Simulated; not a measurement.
Species: Fr13+. Configuration: [Xe] 4f14 5d6. Method: scalar-relativistic Kohn-Sham, PBE, spin-polarised, spherical densities, finite nucleus; open shells are filled with parallel spins first (spin-orbit coupling, left out, can overturn this in heavy ions); Fermi nuclear charge, rms radius 5.6951 fm; computed with a radial shooting solver on a logarithmic mesh with Libxc functionals.

Unscreened Slater integrals over Kohn-Sham orbitals (cm^-1). They are taken over the spin-up orbitals. Empty in this configuration: 6s.

F0(5d,5d): 210340
F2(5d,5d): 112950
F4(5d,5d): 77527
F0(5d,5p): 223720
F2(5d,5p): 118400
G1(5d,5p): 147540
G3(5d,5p): 93643
F0(5d,5s): 232420
G2(5d,5s): 104880
F0(5d,6s): 161360
G2(5d,6s): 29277
F0(5p,5p): 241070
F2(5p,5p): 130990
F0(5p,5s): 252910
G1(5p,5s): 169700
F0(5p,6s): 166270
G1(5p,6s): 16972
F0(5s,5s): 267570
F0(5s,6s): 169600
G0(5s,6s): 10784
F0(6s,6s): 140570

Derived for the open shells (J is the average intra-shell exchange parameter used in DFT+U). 5d: Racah B = F2/49 - 5 F4/441 = 1426 cm^-1, C = 35 F4/441 = 6153 cm^-1, C/B = 4.31, F4/F2 = 0.686, J = (F2 + F4)/14 = 13610 cm^-1.

The calculation behind this took 0.31 s of wall time on one thread (processor not recorded).
